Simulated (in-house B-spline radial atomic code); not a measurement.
# The berkelium ion Bk⁵⁺: [Rn] 5f5 6g1 (an excited or competing configuration)

Computed with a radial B-spline atomic code at the basis-set limit: Dirac-Hartree-Fock, average of configuration, Fermi nucleus of rms radius 5.81532 fm.

Screening seen three ways: the hydrogenic charge with the same mean radius, Z_r = [3n² - l(l+1)]/(2<r>), the one with the same energy, Z_e = n√(-2ε), and Slater's rules. Values are occupation-weighted means over j. An effective charge above Z reflects the relativistic contraction of the inner shells.

```csv
shell,electrons,ε (eV),<r> (bohr),Z_r,Z_e,Slater
1s,2,-132640,0.0126,119.03,98.73,96.70
2s,2,-25548,0.05201,115.37,86.67,92.85
2p,6,-21325,0.0491,101.84,79.18,92.85
3s,2,-6709.7,0.1356,99.52,66.62,85.75
3p,6,-5518.2,0.1401,89.22,60.42,85.75
3d,10,-4357,0.1296,81.03,53.69,75.85
4s,2,-1870.3,0.2934,81.80,46.90,69.25
4p,6,-1470.2,0.3153,72.95,41.58,69.25
4d,10,-1033,0.3288,63.86,34.85,57.85
4f,14,-610.63,0.3212,56.03,26.80,46.45
5s,2,-503.11,0.6039,62.09,30.40,39.35
5p,6,-371.24,0.6737,54.18,26.12,39.35
5d,10,-218.39,0.7821,44.11,20.03,25.85
6s,2,-137.28,1.276,42.32,19.06,15.00
6p,6,-97.961,1.488,35.61,16.10,15.00
5f,5,-86.413,1.035,30.44,12.60,17.60
6g,1,-13.936,6.987,6.30,6.07,-
```

The least bound orbital is 6g7/2 at -13.93 eV, and it is also the most diffuse (<r> = 6.992 bohr).

Spin-orbit splittings of the orbital energies (j = l + 1/2 above j = l - 1/2 when positive): 2p 5001 eV, 3p 1179 eV, 3d 230 eV, 4p 319.5 eV, 4d 57.98 eV, 4f 15.56 eV, 5p 80.46 eV, 5d 12.46 eV, 6p 17.1 eV, 5f 1.795 eV, 6g -0.01227 eV.

For the 1s electron the small component carries 14.4 % of the norm, the zero-frequency Breit interaction raises the level by 616.3 eV, self-energy by 435.9 eV, and vacuum polarisation lowers it by 117.9 eV.

The density falls to 0.001 bohr⁻³ at 3.35 bohr; Σ<r²> = 95.392 bohr² gives, by the non-relativistic formula and without the paramagnetism of open shells, a Langevin diamagnetic susceptibility of -75.55×10⁻⁶ cm³/mol.

Timing: the run behind this took 2.2 s on one thread (processor not recorded).
